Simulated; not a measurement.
One change: `CC(=N)C[SiH3]` becomes `CC(=N)BCl`.

PBE0-D4/def2-TZVP geometries, multiplicity 1. Each molecule was computed in one conformer, which needn't be the lowest.

```json
{"property": "HOMO–LUMO gap (ωB97M-V/def2-TZVPP) / eV", "`CC(=N)C[SiH3]`": "11.87"}
{"property": "HOMO–LUMO gap (PBE0/def2-TZVPP) / eV", "`CC(=N)C[SiH3]`": "7.43"}
{"property": "HOMO energy (B3LYP/def2-TZVPP) / eV", "`CC(=N)C[SiH3]`": "-7.21"}
{"property": "size of the dipole moment (B3LYP/def2-TZVPP) / D", "`CC(=N)C[SiH3]`": "2.33"}
{"property": "HOMO energy (PBE/def2-TZVPP) / eV", "`CC(=N)C[SiH3]`": "-5.93"}
{"property": "HOMO–LUMO gap (B3LYP/def2-TZVPP) / eV", "`CC(=N)C[SiH3]`": "6.95"}
```

Q: Give the same properties after the change, and the shifts. (Estimate.)

A: The calculation gave: 
```tsv
property	`CC(=N)BCl`	shift
HOMO–LUMO gap (ωB97M-V/def2-TZVPP) / eV	9.82	-2.05
HOMO–LUMO gap (PBE0/def2-TZVPP) / eV	5.33	-2.10
HOMO energy (B3LYP/def2-TZVPP) / eV	-7.45	-0.24
size of the dipole moment (B3LYP/def2-TZVPP) / D	2.19	-0.14
HOMO energy (PBE/def2-TZVPP) / eV	-6.16	-0.23
HOMO–LUMO gap (B3LYP/def2-TZVPP) / eV	4.90	-2.05
```

With PBE0 the HOMO falls by 0.23 eV and the LUMO falls by 2.33 eV, so the gap narrows by about 2.10 eV. PBE moves the HOMO by -0.23 eV and ωB97M-V by -0.18 eV. Dipoles are sizes alone; their direction can turn.

B3LYP here is the variant with VWN-RPA as its local correlation; programs differ in this.

Positive LUMOs are unbound, so they and the gaps depend on the basis.

Wall-clock times of runs on species here (10 to 14 atoms): PBE0-D4/def2-TZVPP single point (2 runs), 3.8 to 5.5 s each; B97M-V/def2-TZVPP single point, 5 s; wB97M-V/def2-TZVPP single point (2 runs), 15 to 18 s each; PBE0-D4/def2-TZVP relaxation (2 runs), 31 to 47 s each; PBE0-D4/def2-TZVP vibrational analysis, 91 s. They ran on 4 threads of Arm Neoverse N1 or Arm Neoverse V1 (where recorded). Some hosts were shared, so the times are rough. The program was a development build.
